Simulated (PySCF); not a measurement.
Here is a job for PySCF.
```python
from pyscf import gto, scf, ci

mol = gto.M(
    atom='''
N    -0.000000   -0.000000   -0.435395
N     0.000000    0.000000    0.644830
H    -0.000000   -0.000000   -1.466046
''',
    basis='6-31g',
    charge=1,
    spin=0,
    verbose=4,
)

mf = scf.RHF(mol)
mf.kernel()

myci = ci.CISD(mf)
myci.kernel()
print('E(CISD) = %.10f' % myci.e_tot)
mf.analyze()
```

Q: What is the computed total energy (CISD/6-31G in PySCF)?

A: -109.2813 Eh

Q: Estimate the nuclear repulsion energy that CISD/6-31G returns for this input.

A: 29.3529 Eh

Q: What number of basis functions does CISD/6-31G give?

A: 20
